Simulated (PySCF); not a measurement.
## The second ionisation energy along the halogens

All values are computed (PySCF 2.14, energy differences of UHF-based or UKS calculations, no spin-orbit coupling). Values in eV. The last column holds reference values (NIST; (s) semi-empirical, (t) theoretical, else measured). Unmarked ones compare directly (S terms, centres of terms, or small fine structure); those marked * lie between the lowest fine-structure levels and include a spin-orbit shift.

```json
{"element": "F (aug-cc-pCVTZ-DK, spin-free X2C)", "configurations": "[He] 2s2 2p4 → [He] 2s2 2p3", "SCS-MP2 (valence)": "34.727", "LDA": "35.252", "PBE0": "35.241", "r2SCAN": "35.102", "MP2 (valence and next inner shell)": "34.643", "SCS-MP2 (valence and next inner shell)": "34.740", "reference": "34.950"}
{"element": "Cl (aug-cc-pCVTZ-DK, spin-free X2C)", "configurations": "[Ne] 3s2 3p4 → [Ne] 3s2 3p3", "SCS-MP2 (valence)": "23.450", "LDA": "23.960", "PBE0": "23.832", "r2SCAN": "23.797", "MP2 (valence and next inner shell)": "23.388", "SCS-MP2 (valence and next inner shell)": "23.466", "reference": "23.771"}
{"element": "I (aug-cc-pwCVTZ-DK3, spin-free X2C)", "configurations": "[Kr] 4d10 5s2 5p4 → [Kr] 4d10 5s2 5p3", "SCS-MP2 (valence)": "18.397", "LDA": "19.052", "PBE0": "18.753", "r2SCAN": "18.753", "MP2 (valence and next inner shell)": "18.495", "SCS-MP2 (valence and next inner shell)": "18.511", "reference": "18.750"}
{"element": "At (aug-cc-pwCVTZ-DK3, spin-free X2C)", "configurations": "[Xe] 4f14 5d10 6s2 6p4 → [Xe] 4f14 5d10 6s2 6p3", "SCS-MP2 (valence)": "17.379", "LDA": "18.094", "PBE0": "17.746", "r2SCAN": "17.686", "MP2 (valence and next inner shell)": "17.543", "SCS-MP2 (valence and next inner shell)": "17.532", "reference": "17.88 ± 0.02 (s) *"}
```

| method | elements | mean error (eV) | mean absolute error (eV) | largest error (eV) |
| --- | --- | --- | --- | --- |
| SCS-MP2 (valence) | 3 | -0.299 | 0.299 | -0.352 |
| LDA | 3 | 0.264 | 0.264 | 0.302 |
| PBE0 | 3 | 0.118 | 0.118 | 0.291 |
| r2SCAN | 3 | 0.060 | 0.060 | 0.152 |
| MP2 (valence and next inner shell) | 3 | -0.315 | 0.315 | -0.383 |
| SCS-MP2 (valence and next inner shell) | 3 | -0.251 | 0.251 | -0.306 |

For At a determinant mixes LS terms or the coupling is close to jj, so these rows are model values.

Errors include the incompleteness of the basis and the frozen core.

"Valence" correlates the outer s and p shells and, in groups 3 to 12 and the f block, the outer d or f shell, open or full, or the next shell where the ion has no valence electron left; the wider scheme adds the next inner shell.
